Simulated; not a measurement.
Two structures of C₂H₈AlN, singlet, reached by relaxing down either side of one saddle point (PBE0-D4/def2-TZVP). Energies are electronic, without zero-point energy. Program: an electronic-structure code. Basis: def2-TZVPP and def2-QZVPP. Cores are frozen in the correlated methods. Extrapolation: Hartree–Fock as exp(−7.88 √X), correlation as X^−2.97. First:

Al1  (0.148, -0.104, -0.017)
N2  (1.594, -1.117, -0.185)
C3  (-1.605, -0.947, -0.204)
H4  (-1.538, -2.024, -0.382)
C5  (0.386, 1.801, 0.346)
H6  (2.543, -0.787, -0.109)
H7  (1.589, -2.107, -0.371)
H8  (-2.215, -0.797, 0.692)
H9  (-2.167, -0.510, -1.036)
H10  (-0.086, 2.086, 1.292)
H11  (1.438, 2.092, 0.402)
H12  (-0.085, 2.414, -0.430)
(Å)

Second:

```tsv
atom	x (Å)	y (Å)	z (Å)
Al1	-0.4305	0.1787	-0.0130
N2	1.0377	-1.2440	-0.1199
C3	-1.9457	-0.7384	-0.3354
H4	0.5133	-2.0910	-0.3246
C5	0.4803	1.8652	0.3897
H6	1.5535	-1.3928	0.7414
H7	1.7154	-1.1052	-0.8625
H8	-2.9463	-0.3154	-0.3618
H9	-1.9542	-1.8111	-0.5324
H10	1.0187	1.8301	1.3420
H11	1.2026	2.1435	-0.3841
H12	-0.2448	2.6804	0.4605
```

Problem. Which bonds change from the first to the second?

Solution. C₂H₈AlN ([CH3][Al]([CH3])[NH2]) → C₂H₅Al ([CH2][Al][CH3]) + NH₃ (still joined by a long Al–N bond); bonds formed: N2–H4; bonds broken: C3–H4; bonds weakened to dative contacts: Al1–N2.

Problem. Give the saddle point's structure and its height above each. (Judge from chemistry; the value comes from the calculation.)

Solution. The calculation gives: 73.06 kcal/mol above the first and 16.59 kcal/mol above the second (CCSD(T) at an estimated basis limit (MP2 extrapolated from triple and quadruple zeta, plus CCSD(T) − MP2 in triple zeta)).
```xyz
12
angstrom
Al -0.2257 0.2747 -0.1823
N 0.9728 -1.2706 -0.1530
C -1.6216 -0.9390 -0.2850
H -0.2075 -1.6183 0.0302
C 0.4814 1.9959 0.3992
H 1.5220 -1.4718 0.6729
H 1.4629 -1.6327 -0.9618
H -2.6261 -0.7922 0.1089
H -1.6615 -1.5827 -1.1713
H 0.9549 1.9239 1.3832
H 1.2466 2.3540 -0.2969
H -0.2982 2.7589 0.4556
```

No T1 diagnostic of these runs exceeds 0.014. The restricted Hartree–Fock reference is unstable towards an unrestricted one at one or more of these structures.

Labels in which every atom is bracketed show which atoms are joined, not bond orders.

For scale, one of the runs: CCSD(T)/def2-TZVPP, 247 basis functions, launched by `dft run in.yaml --threads 4 --pin off --events-out ev --progress --plain --max-ram 9574MiB`. Time: 2.1 min of wall clock on 4 CPU threads of an Intel Xeon; the host was shared. Peak host memory: 5 GiB.
